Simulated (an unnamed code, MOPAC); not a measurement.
cubic cage (HSiO1.5)7(2,2,2-trifluoroethylSiO1.5), neutral singlet in the gas phase. 

Z-matrix (Å, degrees):
```
Si
O 1 1.6554
O 1 1.6558 2 110.43
Si 2 1.6598 1 150.17 3 -54.55
O 4 1.6596 2 109.76 1 56.26
Si 3 1.6600 1 149.84 2 53.89
O 6 1.6595 3 109.80 1 -55.61
Si 7 1.6606 6 147.66 3 60.01
O 8 1.6607 7 109.75 6 58.49
Si 9 1.6602 8 148.43 7 -60.41
O 10 1.6608 9 109.86 8 -60.24
Si 11 1.6602 10 147.45 9 58.79
O 12 1.6609 11 109.84 10 -60.63
O 10 1.6609 9 109.86 8 60.50
Si 14 1.6602 10 147.44 9 -58.66
O 15 1.6609 14 109.84 10 60.48
O 15 1.6611 14 109.75 10 -60.38
Si 17 1.6591 15 149.80 14 57.01
O 18 1.6591 17 109.98 15 -55.14
O 1 1.6626 2 109.86 4 66.72
H 4 1.4792 5 109.33 8 -179.41
H 6 1.4792 7 109.33 8 180.00
H 8 1.4795 7 109.16 6 178.13
H 10 1.4797 9 109.21 8 -179.88
H 12 1.4797 11 109.17 10 179.81
H 15 1.4797 14 109.17 10 -179.96
H 18 1.4800 19 109.33 12 175.32
C 1 1.8709 2 109.92 4 -175.95
H 28 1.1084 1 108.29 2 -63.08
H 28 1.1084 29 107.24 1 116.48
C 28 1.5127 29 108.34 30 116.71
F 31 1.3552 28 111.76 29 60.91
F 31 1.3558 32 107.33 28 -122.81
F 31 1.3564 32 107.14 33 -114.78
```
Charge 0, spin multiplicity 1.

All levels are single points at this geometry (PBE-D3(BJ)/def2-SVP); Pople sets use spherical d functions. Orbital energies aren't observables, and empty levels follow the basis.

PM3 in MOPAC gives gap (eV) = 9.60.

Task: Estimate the gap (eV) from each of these levels: PBE-D3(BJ)/def2-SVP in the unnamed code; PBE0-D3(BJ)/def2-SVP in the unnamed code; AM1 in MOPAC; PM6 in MOPAC; PM7 in MOPAC.

Result: 
| level | gap (eV) |
|---|---|
| PBE-D3(BJ)/def2-SVP in the unnamed code | 6.84 |
| PBE0-D3(BJ)/def2-SVP in the unnamed code | 9.41 |
| AM1 in MOPAC | 11.81 |
| PM6 in MOPAC | 11.24 |
| PM7 in MOPAC | 10.90 |
